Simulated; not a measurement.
Program: an electronic-structure code.

Input:

```yaml
crystal:
  periodic: [false, false, false]
  atoms:
    - { symbol: F, position_ang: [-0.861391, -1.658807, 1.10468] }
    - { symbol: B, position_ang: [-0.710839, -0.89093, 0.045759] }
    - { symbol: Si, position_ang: [0.600539, 0.661015, 0.056776] }
    - { symbol: Br, position_ang: [-1.777122, -1.312357, -1.489723] }
    - { symbol: H, position_ang: [0.571429, 1.407266, -1.234345] }
    - { symbol: H, position_ang: [0.257478, 1.592108, 1.177078] }
    - { symbol: H, position_ang: [1.981207, 0.133804, 0.294076] }
basis:
  gaussian: { orbitals: def2-SVP }
hamiltonian:
  xc: pbe0
  dispersion: d4
neb:
  order_check: false
  images: 0
  f_tol: 0.03
  max_iterations: 8
  climbing: false
  final_atoms:
    - { symbol: F, position_ang: [-0.91221435, -1.67857291, 1.12035838] }
    - { symbol: B, position_ang: [-0.71214516, -0.89254729, 0.08538544] }
    - { symbol: Si, position_ang: [0.61448989, 0.64453716, 0.07947848] }
    - { symbol: Br, position_ang: [-1.74807741, -1.24607824, -1.49218412] }
    - { symbol: H, position_ang: [-0.12304554, 1.91458117, -0.20152168] }
    - { symbol: H, position_ang: [1.60465958, 0.42079941, -1.01840053] }
    - { symbol: H, position_ang: [1.33763399, 0.7693797, 1.38118503] }
  initial_path:
    images:
      - { positions_ang: [[-0.861391, -1.658807, 1.10468], [-0.710839, -0.89093, 0.045759], [0.600539, 0.661015, 0.056776], [-1.777122, -1.312357, -1.489723], [0.571429, 1.407266, -1.234345], [0.257478, 1.592108, 1.177078], [1.981207, 0.133804, 0.294076]] }
      - { positions_ang: [[-0.86582261, -1.61327659, 1.11084473], [-0.67905202, -0.84113505, 0.01893327], [0.64752416, 0.6635917, 0.04135015], [-1.70244022, -1.24496599, -1.55700266], [0.34141057, 1.23605758, -1.11585151], [0.30636294, 1.62143175, 1.13236197], [2.01331818, 0.11039559, 0.32366505]] }
      - { positions_ang: [[-0.87025421, -1.56774618, 1.11700946], [-0.64726505, -0.79134011, -0.00789245], [0.69450932, 0.6661684, 0.02592429], [-1.62775845, -1.17757498, -1.62428232], [0.11139213, 1.06484917, -0.99735801], [0.35524789, 1.65075551, 1.08764593], [2.04542936, 0.08698718, 0.3532541]] }
      - { positions_ang: [[-0.87468582, -1.52221576, 1.12317419], [-0.61547807, -0.74154516, -0.03471818], [0.74149449, 0.6687451, 0.01049844], [-1.55307667, -1.11018396, -1.69156198], [-0.1186263, 0.89364075, -0.87886452], [0.40413283, 1.68007926, 1.0429299], [2.07754054, 0.06357877, 0.38284315]] }
      - { positions_ang: [[-0.87911743, -1.47668535, 1.12933892], [-0.58369109, -0.69175022, -0.06154391], [0.78847965, 0.6713218, -0.00492741], [-1.47839489, -1.04279295, -1.75884164], [-0.34864474, 0.72243234, -0.76037102], [0.45301778, 1.70940302, 0.99821386], [2.10965172, 0.04017036, 0.4124322]] }
      - { positions_ang: [[-0.88476446, -1.47888157, 1.13108096], [-0.58383622, -0.69192992, -0.05714097], [0.79002975, 0.66949093, -0.00240491], [-1.47516772, -1.03542865, -1.7591151], [-0.42580857, 0.77880069, -0.64561288], [0.60270462, 1.57925762, 0.7542718], [2.03814361, 0.11078989, 0.53322209]] }
      - { positions_ang: [[-0.89162694, -1.5288044, 1.12840032], [-0.61591346, -0.74208426, -0.02150937], [0.74614478, 0.66325249, 0.01806593], [-1.54339514, -1.08809105, -1.69238235], [-0.35011782, 1.06274581, -0.53459008], [0.85319336, 1.28964307, 0.31110372], [1.8630162, 0.27543734, 0.74521283]] }
      - { positions_ang: [[-0.89848941, -1.57872724, 1.12571967], [-0.64799069, -0.7922386, 0.01412223], [0.70225982, 0.65701404, 0.03853678], [-1.61162256, -1.14075344, -1.62564961], [-0.27442706, 1.34669093, -0.42356728], [1.1036821, 1.00002851, -0.13206436], [1.6878888, 0.44008479, 0.95720356]] }
      - { positions_ang: [[-0.90535188, -1.62865008, 1.12303903], [-0.68006793, -0.84239294, 0.04975384], [0.65837485, 0.6507756, 0.05900763], [-1.67984999, -1.19341584, -1.55891686], [-0.1987363, 1.63063605, -0.31254448], [1.35417084, 0.71041396, -0.57523245], [1.5127614, 0.60473225, 1.1691943]] }
      - { positions_ang: [[-0.91221435, -1.67857291, 1.12035838], [-0.71214516, -0.89254729, 0.08538544], [0.61448989, 0.64453716, 0.07947848], [-1.74807741, -1.24607824, -1.49218412], [-0.12304554, 1.91458117, -0.20152168], [1.60465958, 0.42079941, -1.01840053], [1.33763399, 0.7693797, 1.38118503]] }
```

Launched with:

```bash
$ dft run input.yaml --threads 2 --pin off --max-ram 3072MiB --backend cpu --events-out ev --progress --plain --runs-dir out
```

Problem. What does the program answer?

Solution. The input was rejected before any iteration.

```
Error: 2 input errors — fix all and re-run
  1. invalid value for `neb.images`: must be ≥ 1; got 0
  2. invalid value for `neb.initial_path`: its number of entries is 10 where neb.images is 0 — a listed band holds both endpoints and every movable image in path order, neb.images + 2 = 2 entries, and is never re-spaced: set neb.images to 8, or list 2 entries
```

Cost: the PBE0-D4/def2-SVP path search behind this (7 atoms in its input) lasted 0.02 s of wall time on 2 threads of Arm Neoverse V2. The host was shared, so the time is rough. The program was a development build.
